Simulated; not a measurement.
Reactions of CH6AlNOSi (`[AlH2][O]C=N[SiH3]`).

Calculated with an electronic-structure code (gas phase, PBE0-D4/def2-TZVP geometries, no zero-point term in ΔE). CCSD(T)/CBS is the MP2 limit (def2-TZVPP, def2-QZVPP) plus CCSD(T) − MP2 in def2-TZVPP, frozen cores. This one scheme is used for every species. Double bonds are as drawn, so ΔE can hold a change between cis and trans. DFT in def2-TZVPP. Elements past krypton have def2 core potentials. For Ge, Sn outer-core shells are correlated without core-valence functions, which leaves a few kJ/mol of doubt a bond. Scalar relativity is left out up to krypton. Each species was taken in one conformer, which may not be the lowest.

| reaction | CCSD(T)/CBS(def2) (eV) |
| --- | --- |
| `[AlH2][O]/C=N\[SiH3]` + `[OH][GeH2][SiH3]` → `[SiH3][O][GeH2][SiH3]` + `N=C[O][AlH2]` | ? |
| `[AlH2][O]/C=N\[SiH3]` + `N=CO` → `N=C[O][AlH2]` + `O/C=N/[SiH3]` | -0.03 |
| `[AlH2][O]/C=N\[SiH3]` + `[NH2][Sn][OH]` → `[NH2][Sn][O][SiH3]` + `N=C[O][AlH2]` | -0.69 |
| `[AlH2][O]/C=N\[SiH3]` + `C=N` → `C=N/C=N/[SiH3]` + `[OH][AlH2]` | -0.09 |

Fill in the missing values. (Estimate.)

The calculation gave: `[AlH2][O]/C=N\[SiH3]` + `[OH][GeH2][SiH3]` → `[SiH3][O][GeH2][SiH3]` + `N=C[O][AlH2]`: -0.62 eV.

Largest T1 diagnostic: 0.017, for `[NH2][Sn][OH]`.

Wall times of runs on species here (5 to 12 atoms): PBE0-D4/def2-TZVPP single point (11 runs), 0.7 to 5.5 s each; CCSD(T)/def2-TZVPP single point (11 runs), 2.5 s to 3.8 min each. They ran on 2 to 4 threads of various Arm Neoverse processors (where recorded). Some hosts were shared with other jobs. The program was a development build.
